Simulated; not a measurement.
Harmonic frequencies (cm⁻¹) at PBE0-D4/def2-TZVP from the program: 37, 99, 127, 176, 241, 271, 354, 416, 442, 610, 671, 716, 750, 823, 841, 865, 886, 912, 935, 956, 1276, 1451, 1453, 2188, 2206, 2208, 3056, 3143, 3146, 3912.

Each molecule was computed in one conformer, which needn't be the lowest.

Which molecule is it?
A. `C[Si](O)(F)[SiH3]`
B. `C[SiH2][SiH](O)F`
C. `C[SiH](F)[SiH2]O`
D. `C[SiH2]O[SiH2]F`

B.

Wall times of runs on species here: PBE0-D4/def2-TZVP vibrational analysis (4 runs), 2.9 to 11 min each. They ran on 4 threads of Arm Neoverse N1 or Arm Neoverse V1 (where recorded). Some shared hosts; development build.
